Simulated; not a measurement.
Breaking the Be1–H2 bond in BeHI (SMILES [BeH][I]) (multiplicity 1 held, fragments rigid). Energies count from the point at 1.323 Å.
Geometry at that point (charge 0, multiplicity 1):
```xyz
3

Be     0.0000     0.0000    -1.9619
H      0.0000     0.0000    -3.2847
I      0.0000     0.0000     0.2100
```

R- and RO- levels are restricted; in cc, def2 and unpolarised 6-31G sets they are followed outwards from rest. Active spaces are followed from a long bond inwards. Levels need not reach the same state.

Frozen-core correlation. Filled d and f shells under p-block atoms count as core.

Codes used: the program with Gaussian orbitals.  In def2 rows elements past Kr take small-core potentials, without spin–orbit coupling.

R-PBE/def2-TZVPPD gives 4.937 eV for the energy at R = 4.233 Å.

Predict the shift from PBE, with its sign, for: R-r2SCAN/def2-TZVPPD, R-B3LYP/def2-TZVPPD, R-wB97X-V/def2-TZVPPD, R-MP2/def2-TZVPPD, R-CCSD(T)/def2-TZVPPD, SC-NEVPT2 on CASSCF(2,2)/def2-TZVPPD, FIC-MRCISD+Q on CASSCF(2,2)/def2-TZVPPD.

R-r2SCAN/def2-TZVPPD 0.343; R-B3LYP/def2-TZVPPD 0.441; R-wB97X-V/def2-TZVPPD 1.286; R-MP2/def2-TZVPPD 0.496; R-CCSD(T)/def2-TZVPPD -1.130; SC-NEVPT2 on CASSCF(2,2)/def2-TZVPPD -1.094; FIC-MRCISD+Q on CASSCF(2,2)/def2-TZVPPD -0.907 eV. 4 of 7 lie above PBE; the widest gap is to R-wB97X-V/def2-TZVPPD. With the bond stretched this far, restricted coupled cluster ends too high or turns over, so the R-CCSD(T) value, here below both multireference ones, reflects a failure of the method and is not the bond's true energy.

Doubts at one or more of the structures used: a restricted determinant that unrestricted orbitals would lower (R-PBE/def2-TZVPPD, R-r2SCAN/def2-TZVPPD, R-B3LYP/def2-TZVPPD, R-wB97X-V/def2-TZVPPD, R-MP2/def2-TZVPPD, R-CCSD(T)/def2-TZVPPD); other coupled-cluster roots lie near (R-CCSD(T)/def2-TZVPPD); T1 above 0.05 (R-CCSD(T)/def2-TZVPPD).
